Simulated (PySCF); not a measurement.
Here is a job for PySCF.
```python
from pyscf import gto, scf, dft, solvent

mol = gto.Mole()
mol.atom = '''
    C     0.001404   -0.018997    0.109188
    C     0.016848   -0.227990    1.310390
    C    -0.015720    0.212717   -1.222609
    H     0.030126   -0.407665    2.343087
    H     0.899848    0.246266   -1.784816
    H    -0.945169    0.367019   -1.740084
'''
mol.basis = '6-31g'
mol.charge = 0
mol.spin = 1
mol.verbose = 4
mol.build()

mf = dft.UKS(mol)
mf.xc = 'pbe0'
mf = mf.PCM()
mf.with_solvent.method = 'IEF-PCM'
mf.with_solvent.eps = 8.93
mf.with_solvent.vdw_scale = 1.0
mf.kernel()
mf.analyze()
```

Q: What does this run give for the HOMO energy, <S^2>, number of basis functions, nuclear repulsion energy, dipole moment, total energy?

A: 
```yaml
HOMO energy: -5.97 eV
"<S^2>": 0.778
number_of_basis_functions: 33
nuclear_repulsion_energy: 53.8286 Eh
dipole_moment: 0.22 D
total_energy: -115.8325 Eh
```

These values belong to the state on which the SCF converged, which isn't shown to be the lowest.
